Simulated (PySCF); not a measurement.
Geometry (Å), atoms numbered from 1 in this order:
```xyz
8

Si   -0.6270    1.2238    0.2040
F    -2.1065    1.4835    0.7729
F    -0.0385    2.6939   -0.0687
Se   -0.6358   -0.0659   -1.6501
Si    0.6607   -1.2468   -0.2244
F     2.1436   -1.4859   -0.7939
F     0.0875   -2.7237    0.0408
Se    0.6541    0.0355    1.6358
```

Geometry: PBE0-D3(BJ)/def2-SVP; GIAO absolute shieldings from PySCF, gas phase, non-relativistic, averaged over equivalent atoms.

At PBE0/pcSseg-1 (198 basis functions, 57 s wall time on 1 thread of an Intel Xeon Platinum 8259CL, shared host):
```tsv
atoms	σ (ppm)
Si1/Si5	361.8
F2/F3/F6/F7	278.9
Se4/Se8	1737.6
```

Problem. Estimate the result of repeating the calculation with wB97X-D/pcSseg-1.

Solution. 
| atoms | σ at wB97X-D/pcSseg-1 | change |
| --- | --- | --- |
| Si1/Si5 | 360.3 | -1.5 |
| F2/F3/F6/F7 | 285.3 | +6.4 |
| Se4/Se8 | 1749.0 | +11.4 |

The largest change is at Se4/Se8 (selenium bonded to 2 Si). Cost: 198 basis functions, 57 s wall time on 1 thread of an Intel Xeon Platinum 8259CL, shared host.

Relativistic effects, spin–orbit coupling among them, are left out; they matter for Se and for the light atoms bonded to it.
